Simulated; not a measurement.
Es50+, 49 electrons, occupied as [Kr] 4d10 4f3 (the NIST ground configuration). Calculated with a radial shooting solver on a logarithmic mesh with Libxc functionals: Dirac Kohn-Sham, PBE, spin-unpolarised, spherical densities, finite nucleus; open shells fill j = l - 1/2 first; Fermi nuclear charge, rms radius 5.85 fm (estimated from 0.836 A^(1/3) + 0.57 fm).

Unscreened Slater integrals over Kohn-Sham orbitals (eV). Large and small components are both included. Empty in this configuration: 4f7/2.

\begin{tabular}{lr}
integral & value \\ \hline
F0(4f5/2,4f5/2) & 92.037 \\
F2(4f5/2,4f5/2) & 49.377 \\
F4(4f5/2,4f5/2) & 32.396 \\
F0(4f5/2,4d5/2) & 86.189 \\
F2(4f5/2,4d5/2) & 42.444 \\
F4(4f5/2,4d5/2) & 27.393 \\
G1(4f5/2,4d5/2) & 41.347 \\
G3(4f5/2,4d5/2) & 29.019 \\
G5(4f5/2,4d5/2) & 21.470 \\
F0(4f5/2,4d3/2) & 87.606 \\
F2(4f5/2,4d3/2) & 43.464 \\
G1(4f5/2,4d3/2) & 43.987 \\
G3(4f5/2,4d3/2) & 30.569 \\
F0(4f5/2,4p3/2) & 85.549 \\
F2(4f5/2,4p3/2) & 42.329 \\
G2(4f5/2,4p3/2) & 31.596 \\
G4(4f5/2,4p3/2) & 23.574 \\
F0(4f5/2,4f7/2) & 91.401 \\
F2(4f5/2,4f7/2) & 49.137 \\
F4(4f5/2,4f7/2) & 32.263 \\
G2(4f5/2,4f7/2) & 48.455 \\
G4(4f5/2,4f7/2) & 31.835 \\
G6(4f5/2,4f7/2) & 23.365 \\
F0(4d5/2,4d5/2) & 82.898 \\
F2(4d5/2,4d5/2) & 42.073 \\
F4(4d5/2,4d5/2) & 28.632 \\
F0(4d5/2,4d3/2) & 84.088 \\
F2(4d5/2,4d3/2) & 42.517 \\
G2(4d5/2,4d3/2) & 42.077 \\
G4(4d5/2,4d3/2) & 28.652 \\
F0(4d5/2,4p3/2) & 82.300 \\
F2(4d5/2,4p3/2) & 41.856 \\
G1(4d5/2,4p3/2) & 51.497 \\
G3(4d5/2,4p3/2) & 33.102 \\
F0(4d5/2,4f7/2) & 85.680 \\
F2(4d5/2,4f7/2) & 42.494 \\
F4(4d5/2,4f7/2) & 27.526 \\
G1(4d5/2,4f7/2) & 41.973 \\
G3(4d5/2,4f7/2) & 29.447 \\
G5(4d5/2,4f7/2) & 21.786 \\
F0(4d3/2,4d3/2) & 85.358 \\
F2(4d3/2,4d3/2) & 43.101 \\
F0(4d3/2,4p3/2) & 83.444 \\
F2(4d3/2,4p3/2) & 42.173 \\
G1(4d3/2,4p3/2) & 50.840 \\
G3(4d3/2,4p3/2) & 32.832 \\
F0(4d3/2,4f7/2) & 87.067 \\
F2(4d3/2,4f7/2) & 43.481 \\
G3(4d3/2,4f7/2) & 30.545 \\
G5(4d3/2,4f7/2) & 22.499 \\
F0(4p3/2,4p3/2) & 81.980 \\
F2(4p3/2,4p3/2) & 42.345 \\
F0(4p3/2,4f7/2) & 85.064 \\
F2(4p3/2,4f7/2) & 42.408 \\
G2(4p3/2,4f7/2) & 32.051 \\
G4(4p3/2,4f7/2) & 23.889 \\
F0(4f7/2,4f7/2) & 90.785 \\
F2(4f7/2,4f7/2) & 48.922 \\
F4(4f7/2,4f7/2) & 32.150 \\
F6(4f7/2,4f7/2) & 23.599 \\
\end{tabular}

The calculation behind this took 0.12 s of wall time on one thread (processor not recorded).
